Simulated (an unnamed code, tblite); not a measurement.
Cost and result up the ladder for [RuCp(CO)2]- (C₇H₅O₂Ru⁻) (15 atoms). Total charge -1; singlet. Geometry: r2SCAN-D4/def2-SVPD.

```xyz
15

Ru    0.011    0.514   -0.668
C     0.949   -0.087    1.319
C     0.992   -1.247    0.472
C    -0.354   -1.611    0.184
C    -1.224   -0.690    0.862
C    -0.423    0.247    1.582
H     1.816    0.445    1.710
H     1.887   -1.754    0.117
H    -0.670   -2.437   -0.451
H    -2.313   -0.702    0.828
H    -0.783    1.051    2.220
C     1.099    1.833   -1.297
O     1.817    2.687   -1.687
C    -1.052    0.791   -2.127
O    -1.751    0.959   -3.063
```

The unnamed code on 4 threads of Arm Neoverse V1 on a shared host; xTB runs through tblite. Times are rough, summed over both states, and most runs start from the orbitals of an earlier one. PBE0-D4/def2-TZVPD serves as the yardstick here, not as an exact answer. Differences are given only for rows in sets of like size (and for xTB, whose basis is part of the method), since another set adds its own error. The other state is a triplet at its own geometry.

In the def2 sets Ru takes a core potential; there is no spin–orbit coupling. The xTB rows come from tblite. Correlated methods freeze 9 core orbitals; core or outer-core shells of Ru are correlated, in sets that lack core-valence functions. The rows differ in basis, and correlated rows in double-zeta sets carry the largest basis error.

Run but left out: HF/STO-3G (triplet: ⟨S²⟩ 2.87, where a pure state has 2.00).

Second-order perturbation terms are unreliable where d shells bring near-degenerate states, and here MP2/def2-SVPD lies more than 0.4 eV from the median of the functionals without such a term.

Correlated methods converge slowly with the basis, most of all in double-zeta sets.

xTB has no spin-polarisation term.

```csv
level,functions,wall time
GFN2-xTB,50,-
GFN1-xTB,55,-
LDA (SPW92)/def2-TZVPD,424,19 s
PBE-D4/def2-TZVPD (with forces),424,35 s
MP2/def2-SVPD,260,37 s
r2SCAN-D4/def2-TZVPD,424,62 s
PBE0-D4/def2-TZVPD,424,77 s
r2SCANh-D4/def2-TZVPD,424,1.7 min
```

Question: Estimate what each level gives for the triplet − singlet (eV).

Answer: 
```tsv
level	triplet − singlet (eV)	difference from PBE0-D4/def2-TZVPD (eV)	remarks
GFN2-xTB	2.02	0.33	–
GFN1-xTB	1.78	0.08	–
LDA (SPW92)/def2-TZVPD	2.08	0.39	HOMO above zero (triplet)
PBE-D4/def2-TZVPD (with forces)	1.66	-0.03	HOMO above zero (singlet), HOMO above zero (triplet)
MP2/def2-SVPD	2.57	–	test for broken spin undecided (singlet)
r2SCAN-D4/def2-TZVPD	1.64	-0.06	HOMO above zero (singlet), HOMO above zero (triplet)
PBE0-D4/def2-TZVPD	1.69	0.00	HOMO above zero (triplet)
r2SCANh-D4/def2-TZVPD	1.64	-0.06	HOMO above zero (triplet)
```
